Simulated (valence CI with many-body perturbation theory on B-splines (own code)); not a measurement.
**Ra LVIII: electric-dipole lines**

Level of theory: relativistic CI+MBPT: three valence electrons over a frozen Dirac-Fock core [Ar] 3d10, radial functions for each j: 11 s, 11 p, 9 d, 7 f, 5 g, 2 h, 1 i, with the one-electron correlation potential Σ1, the two-electron term Σ2, the three-electron term Σ3, Breit, model QED; selected CI, second order for the rest (own B-spline code, finite nucleus).

No measured spectrum was set against this ion. As an estimate, large intervals hold to a few tenths of a per cent, small ones and those within an open d or f shell to about a per cent.

Lines 51 to 100 of 281 in falling wavelength, among levels below 8538.3 × 10³ cm⁻¹, chosen from the strongest by gf and those to the six lowest levels. Wavelengths and rates use the calculated energies. Electric multipoles are in the length gauge, E1 and E2 with the static RPA response of the core. Weak lines are less certain than strong ones. Lines between different terms over intervals too small for the method are left out, as are lines whose strength nearly cancels. The highest levels of a list are the least certain.

Levels are named by their leading jj configuration (3d3/2^4 stands for four electrons in 3d with j = 3/2), which in mixed levels can hold well under half, so a name can repeat and another be missing. Letters in brackets count levels of one name in rising energy.

```tsv
λ vac (Å)	Upper	Lower	A (s⁻¹)	log gf	Branch %
83.44	(4p1/2 4p3/2 4d5/2) J=7/2 [a]	(4s 4p3/2 4d5/2) J=9/2	7.02e+10	-0.23	3.5
83.27	(4p1/2 4p3/2 4d5/2) J=7/2 [b]	(4s 4p3/2 4d5/2) J=7/2 [a]	2.39e+10	-0.70	1.0
83.07	(4p1/2 4p3/2^2) J=3/2	(4s 4p3/2^2) J=5/2	7.27e+10	-0.52	1.9
83.01	(4p1/2 4p3/2 4d5/2) J=5/2 [b]	(4s 4p3/2 4d5/2) J=7/2 [a]	3.98e+10	-0.61	1.3
82.85	(4p1/2^2 4p3/2) J=3/2	(4s 4p1/2 4p3/2) J=5/2	1.01e+11	-0.38	8.0
82.21	(4p1/2 4p3/2^2) J=5/2	(4s 4p3/2^2) J=5/2	4.55e+10	-0.56	1.7
81.12	(4p1/2 4p3/2 4d5/2) J=9/2	(4s 4p3/2 4d5/2) J=9/2	4.48e+10	-0.35	3.5
80.75	(4p1/2 4p3/2 4d3/2) J=5/2 [b]	(4s 4p3/2 4d3/2) J=7/2	7.74e+10	-0.34	1.4
79.25	(4p1/2^2 4d3/2) J=3/2	(4s 4p1/2 4d3/2) J=3/2 [a]	2.82e+10	-0.97	12.3
79.20	(4p1/2 4p3/2 4d3/2) J=3/2 [b]	(4s 4p3/2 4d3/2) J=5/2 [a]	4.92e+10	-0.73	0.9
77.09	(4p1/2^2 4p3/2) J=3/2	(4s 4p1/2 4p3/2) J=3/2 [a]	2.59e+10	-1.03	2.1
70.37	(4s 4p1/2 4d3/2) J=3/2 [a]	(4s 4p1/2 4p3/2) J=3/2 [b]	2.89e+10	-1.07	19.0
66.46	(4s 4p1/2 4d3/2) J=5/2	(4s 4p1/2 4p3/2) J=3/2 [b]	5.44e+09	-1.67	7.9
65.89	(4p1/2 4p3/2 4d3/2) J=5/2 [a]	(4p1/2 4p3/2^2) J=5/2	4.21e+10	-0.78	2.7
64.82	(4s 4p1/2 4d3/2) J=3/2 [a]	(4s 4p1/2 4p3/2) J=5/2	9.63e+09	-1.61	6.3
62.60	(4p1/2^2 4d3/2) J=3/2	(4p1/2^2 4p3/2) J=3/2	6.11e+10	-0.84	26.8
61.50	(4s 4p1/2 4d3/2) J=5/2	(4s 4p1/2 4p3/2) J=5/2	4.04e+10	-0.86	58.8
61.24	(4s 4p1/2 4d3/2) J=3/2 [a]	(4s 4p1/2 4p3/2) J=3/2 [a]	1.07e+10	-1.62	7.1
61.02	(4s 4p1/2 4d3/2) J=1/2	(4s 4p1/2 4p3/2) J=3/2 [b]	4.14e+09	-2.33	0.1
60.23	(4s 4p1/2 4d3/2) J=3/2 [b]	(4s 4p1/2 4p3/2) J=3/2 [b]	1.16e+10	-1.60	0.2
58.26	(4s 4p1/2 4d3/2) J=5/2	(4s 4p1/2 4p3/2) J=3/2 [a]	1.72e+09	-2.28	2.5
58.23	(4s^2 4d3/2) J=3/2	(4s^2 4p3/2) J=3/2	1.92e+10	-1.41	0.4
56.12	(4s 4p1/2 4d3/2) J=3/2 [b]	(4s 4p1/2 4p3/2) J=5/2	1.43e+09	-2.57	0.0
54.04	(4s 4p1/2 4d3/2) J=1/2	(4s 4p1/2 4p3/2) J=3/2 [a]	1.26e+10	-1.96	0.3
53.61	(4s 4p1/2 4f7/2) J=5/2	(4s 4p1/2 4d5/2) J=3/2	3.39e+11	-0.06	71.2
53.50	(4s 4p1/2 4f7/2) J=7/2 [b]	(4s 4p1/2 4d5/2) J=5/2 [b]	2.65e+11	-0.04	73.4
53.42	(4s 4p1/2 4d3/2) J=3/2 [b]	(4s 4p1/2 4p3/2) J=3/2 [a]	2.89e+10	-1.31	0.6
53.11	(4s 4p1/2 4f7/2) J=5/2	(4s 4p1/2 4d5/2) J=5/2 [b]	6.09e+10	-0.81	12.8
52.84	(4s^2 4f7/2) J=7/2	(4s^2 4d5/2) J=5/2	3.37e+11	0.05	97.6
52.63	(4p1/2^2 4f7/2) J=7/2	(4p1/2^2 4d5/2) J=5/2	2.68e+11	-0.05	56.5
52.61	(4s 4p1/2 4f7/2) J=7/2 [a]	(4s 4p1/2 4d5/2) J=5/2 [a]	3.14e+11	0.02	96.2
52.45	(4s 4p1/2 4f7/2) J=9/2	(4s 4p1/2 4d5/2) J=7/2	2.61e+11	0.03	87.1
52.06	(4s 4p1/2 4d5/2) J=5/2 [a]	(4s 4p1/2 4p3/2) J=3/2 [b]	7.68e+09	-1.73	1.1
51.79	(4s 4p1/2 4f7/2) J=7/2 [b]	(4s 4p1/2 4d5/2) J=7/2	4.98e+10	-0.80	13.8
51.40	(4s 4p3/2 4d5/2) J=3/2 [a]	(4s 4p3/2^2) J=3/2	2.00e+11	-0.50	17.6
49.30	(4p1/2 4p3/2 4d5/2) J=3/2 [a]	(4p1/2 4p3/2^2) J=3/2	3.02e+11	-0.36	13.9
49.28	(4p1/2 4p3/2 4d5/2) J=5/2 [a]	(4p1/2 4p3/2^2) J=5/2	2.84e+11	-0.21	14.4
48.96	(4s 4p1/2 4d5/2) J=5/2 [a]	(4s 4p1/2 4p3/2) J=5/2	2.22e+10	-1.32	3.2
48.88	(4s 4p1/2 4d5/2) J=3/2	(4s 4p1/2 4p3/2) J=1/2	4.56e+11	-0.19	44.8
48.83	(4s 4p1/2 4d5/2) J=5/2 [b]	(4s 4p1/2 4p3/2) J=3/2 [b]	4.25e+11	-0.04	69.5
48.42	(4s 4p1/2 4d5/2) J=3/2	(4s 4p1/2 4p3/2) J=3/2 [b]	1.43e+11	-0.70	14.1
48.09	(4p1/2^2 4d5/2) J=5/2	(4p1/2^2 4p3/2) J=3/2	4.87e+11	0.01	73.7
47.93	(4s 4p3/2 4d5/2) J=5/2 [a]	(4s 4p3/2^2) J=5/2	4.88e+11	0.00	46.2
47.88	(4p1/2 4p3/2 4d5/2) J=3/2 [b]	(4p1/2 4p3/2^2) J=1/2	4.75e+11	-0.18	15.4
47.85	(4p1/2 4p3/2 4d5/2) J=1/2	(4p1/2 4p3/2^2) J=1/2	7.50e+11	-0.29	36.8
47.64	(4s 4p3/2 4d5/2) J=1/2	(4s 4p3/2^2) J=1/2	8.12e+11	-0.26	72.3
47.49	(4s 4p3/2 4d5/2) J=3/2 [b]	(4s 4p3/2^2) J=3/2	1.05e+11	-0.85	3.2
47.45	(4s 4p1/2 4d5/2) J=7/2	(4s 4p1/2 4p3/2) J=5/2	5.20e+11	0.15	94.5
47.27	(4s^2 4d5/2) J=5/2	(4s^2 4p3/2) J=3/2	6.78e+11	0.13	100.0
46.97	(4p1/2 4p3/2 4d5/2) J=7/2 [b]	(4p1/2 4p3/2^2) J=5/2	9.89e+11	0.42	43.4
```

**Question.** How does gf follow from A for the line at 83.01 Å?

**Answer.** gf = 1.4992 × (2J+1)_upper × A / σ², with σ = 1204652 cm⁻¹ and 2J+1 = 6: gf = 0.247.

Run time: the run behind this took 1.7 min of wall time on one thread of Arm Neoverse V2. The host was shared, so the time is rough.
